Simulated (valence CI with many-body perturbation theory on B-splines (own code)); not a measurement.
**Fr82+: magnetic and hyperfine properties of the levels**

Calculated by valence CI with perturbative core correlation (CI+MBPT): three valence electrons over a frozen Dirac-Fock core [He], radial functions for each j: 11 s, 11 p, 9 d, 7 f, 5 g, 2 h, 1 i, with the one-electron correlation potential Σ1 (screened to all orders), the two-electron term Σ2, the three-electron term Σ3, Breit, model QED; selected single and double excitations, second order for the rest (own B-spline code, finite nucleus).

The last digits are not significant, and no measured levels were compared; by estimate large intervals hold to a few tenths of a per cent, small ones and those within an open d or f shell to about a per cent.

A/g_I is the dipole constant over the nuclear g factor μ/I (μ in nuclear magnetons, uniformly magnetised nucleus), B/Q the quadrupole constant per barn. Both hold the static response of the core; the bare values leave it out. Large factors of s and p1/2 electrons are usually good to 5 to 10 %; those of open d and f shells near neutrality can be off by tens of per cent, and small factors of p3/2, d and f electrons come from cancelling terms and can be off by a factor of two or in sign, in half-filled shells by more. B is blank for J = 1/2, where it vanishes, and for nearly pure S terms. Energies count from the lowest level.

Levels are named by their leading jj configuration (3d3/2^4 stands for four electrons in 3d with j = 3/2), which in mixed levels can hold well under half, so a name can repeat and another be missing. Letters in brackets count levels of one name in rising energy.

| Level | E (Ry) | g | A/g_I (MHz) | A/g_I bare | B/Q (MHz/b) | B/Q bare |
| --- | --- | --- | --- | --- | --- | --- |
| (2s^2 2p1/2) J=1/2 | 0.0 | 0.592 | 1.76e+07 | 1.76e+07 |  |  |
| (2s 2p1/2^2) J=1/2 | 26.8 | 1.972 | 5.16e+07 | 5.11e+07 |  |  |
| (2s^2 2p3/2) J=3/2 | 229.0 | 1.282 | 1460000 | 1490000 | 2980000 | 2980000 |
| (2s 2p1/2 2p3/2) J=3/2 [a] | 248.1 | 1.597 | 1.18e+07 | 1.17e+07 | 2330000 | 2340000 |
| (2s 2p1/2 2p3/2) J=5/2 | 251.2 | 1.281 | 1.47e+07 | 1.47e+07 | 2720000 | 2730000 |
| (2s 2p1/2 2p3/2) J=1/2 | 258.2 | 1.276 | -2.07e+07 | -2.05e+07 |  |  |
| (2s 2p1/2 2p3/2) J=3/2 [b] | 258.3 | 0.962 | -39800 | 40100 | 1410000 | 1410000 |
| (2p1/2^2 2p3/2) J=3/2 | 285.7 | 1.290 | 1370000 | 1430000 | 2900000 | 2910000 |
| (2s 2p3/2^2) J=5/2 | 478.4 | 1.405 | 1.16e+07 | 1.15e+07 | 242000 | 243000 |
| (2s 2p3/2^2) J=1/2 | 488.5 | 1.909 | 5.21e+07 | 5.16e+07 |  |  |
| (2s 2p3/2^2) J=3/2 | 488.6 | 1.153 | -8700000 | -8540000 | -193000 | -194000 |
| (2p1/2 2p3/2^2) J=3/2 | 510.1 | 1.420 | -1880000 | -1790000 | 97000 | 97100 |
| (2p1/2 2p3/2^2) J=5/2 | 511.6 | 1.144 | 4650000 | 4680000 | -7420 | -7430 |
| (2p1/2 2p3/2^2) J=1/2 | 517.1 | 0.592 | 1.77e+07 | 1.76e+07 |  |  |
| (2p3/2^3) J=3/2 | 743.1 | 1.275 | 1400000 | 1460000 | -3010000 | -3020000 |
| (2s^2 3s) J=1/2 | 1152.7 | 1.971 | 1.54e+07 | 1.53e+07 |  |  |
| (2s^2 3p1/2) J=1/2 | 1161.3 | 0.645 | 5390000 | 5380000 |  |  |
| (2s 2p1/2 3s) J=1/2 [a] | 1170.7 | 2.343 | 3.01e+07 | 2.98e+07 |  |  |
| (2s 2p1/2 3s) J=3/2 | 1173.1 | 1.505 | 2.84e+07 | 2.81e+07 | -153000 | -153000 |
| (2s 2p1/2 3s) J=1/2 [b] | 1176.1 | 0.655 | 2.65e+07 | 2.64e+07 |  |  |
| (2s 2p1/2 3p1/2) J=1/2 [a] | 1177.9 | 0.244 | -2610000 | -2510000 |  |  |
| (2s 2p1/2 3p1/2) J=3/2 | 1180.3 | 1.060 | 2.51e+07 | 2.49e+07 | -149000 | -149000 |
| (2s 2p1/2 3p1/2) J=1/2 [b] | 1184.9 | 1.876 | 5.26e+07 | 5.21e+07 |  |  |
| (2p1/2^2 3s) J=1/2 | 1202.2 | 1.974 | 1.50e+07 | 1.48e+07 |  |  |
| (2p1/2^2 3p1/2) J=1/2 | 1208.9 | 0.635 | 5450000 | 5430000 |  |  |
| (2s^2 3p3/2) J=3/2 | 1228.9 | 1.312 | 453000 | 464000 | 944000 | 945000 |
| (2s^2 3d3/2) J=3/2 | 1234.0 | 0.778 | 283000 | 283000 | 182000 | 183000 |
| (2s 2p1/2 3p3/2) J=3/2 [a] | 1246.8 | 1.378 | 2200000 | 2190000 | 930000 | 931000 |
| (2s 2p1/2 3p3/2) J=5/2 | 1249.1 | 1.279 | 1.23e+07 | 1.22e+07 | 722000 | 723000 |
| (2s 2p1/2 3p3/2) J=3/2 [b] | 1249.9 | 1.232 | 7880000 | 7840000 | 309000 | 309000 |
| (2s 2p1/2 3p3/2) J=1/2 | 1250.2 | 1.337 | -2.25e+07 | -2.22e+07 |  |  |
| (2s 2p1/2 3d3/2) J=3/2 [a] | 1250.9 | 0.576 | -4180000 | -4120000 | 179000 | 180000 |
| (2s^2 3d5/2) J=5/2 | 1251.5 | 1.196 | 2020000 | 2010000 | 273000 | 274000 |
| (2s 2p1/2 3d3/2) J=5/2 | 1253.5 | 0.980 | 1.41e+07 | 1.40e+07 | 42900 | 43700 |
| (2s 2p1/2 3d3/2) J=3/2 [b] | 1255.0 | 1.120 | 1.39e+07 | 1.37e+07 | 146000 | 147000 |
| (2s 2p1/2 3d3/2) J=1/2 | 1255.3 | 0.445 | -2.28e+07 | -2.26e+07 |  |  |
| (2s 2p1/2 3d5/2) J=5/2 [a] | 1268.8 | 1.288 | 3060000 | 3030000 | 197000 | 198000 |
| (2s 2p1/2 3d5/2) J=7/2 | 1271.3 | 1.206 | 1.01e+07 | 9990000 | 41900 | 42900 |
| (2s 2p1/2 3d5/2) J=3/2 | 1272.2 | 1.137 | -1.30e+07 | -1.29e+07 | 139000 | 139000 |
| (2s 2p1/2 3d5/2) J=5/2 [b] | 1272.2 | 1.074 | 1170000 | 1180000 | 275000 | 276000 |

The run behind this took 78 s on one thread of Intel Xeon 6975P-C (Granite Rapids). The host was shared with other jobs.
